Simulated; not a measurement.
# Ligand exchange: C2H4FI + GeH3I → C2H4I2 + GeH3F

Species: C2H4FI (1-fluoro-2-iodoethane) `FCCI`, singlet; GeH3I `[GeH3][I]`, singlet; C2H4I2 (1,2-diiodoethane) `ICCI`, singlet; GeH3F (fluorogermane) `[F][GeH3]`, singlet. The partners trade F for I: C–F and Ge–I bonds give way to C–I and Ge–F.

Shapes, held fixed at every level: PBE0-D4/def2-TZVP. Flexible molecules stand in one conformer, not always the lowest. Programs: an electronic-structure code. The zero-point and thermal change to 298 K, harmonic and unscaled (PBE0-D4/def2-TZVP), is -2.6 kJ/mol.

**Question.** Estimate ΔH(298 K) of this reaction.

**Answer.** The highest level, CCSD(T)/def2-TZVPP, gives ΔH(298 K) = -20.3 kJ/mol; the levels span -20.3 to +12.8. They disagree on the sign: 1 of 7 are positive. The column of differences is taken from that level and isn't an error. No measured value is set beside it here. For atoms past krypton def2 sets carry core potentials with scalar relativity. Relativity is left out for Ge. Outer-core shells of Ge, I are correlated in most correlated rows, in sets that cover them unevenly. CCSD(T)/def2-TZVPP lies outside the range of all other levels here, so it shouldn't be taken on trust. Core time is wall time times threads, on shared x86 and Arm servers, and rough.

```
              level                    kind  ΔH(298 K) (kJ/mol)  less CCSD(T)/def2-TZVPP core time (sum over the molecules)
        HF/def2-SVP            Hartree–Fock               +12.8                    +33.1                                  –
  PBE-D4/def2-TZVPP                     GGA               -12.6                     +7.7                               19 s
B3LYP-D4/def2-TZVPP           global hybrid               -15.2                     +5.1                               28 s
 wB97M-V/def2-TZVPP  range-separated hybrid                -9.7                    +10.6                               78 s
   CCSD(T)/def2-SVP   coupled cluster or CI                -6.4                    +13.9                               32 s
      CCSD/def2-SVP   coupled cluster or CI                -3.7                    +16.6                                  –
 CCSD(T)/def2-TZVPP   coupled cluster or CI               -20.3                      0.0                            5.6 min
```

Wall time of the runs with 5 to 8 atoms in the input: PBE-D4/def2-TZVPP single point (4 runs), 0.7 to 3.7 s each; CCSD(T)/def2-SVP single point (4 runs), 1.4 to 5.5 s each; B3LYP-D4/def2-TZVPP single point (4 runs), 1.2 to 3.9 s each; wB97M-V/def2-TZVPP single point (4 runs), 4.5 to 9 s each; CCSD(T)/def2-TZVPP single point (4 runs), 8 to 96 s each; PBE0-D4/def2-TZVP vibrational analysis (4 runs), 13 s to 2.1 min each. They ran on 2 to 4 threads of Intel Xeon 6975P-C or Intel Xeon Platinum 8488C (where recorded). Each time covers all that its run computed. Some hosts were shared with other jobs. The program was a development build.
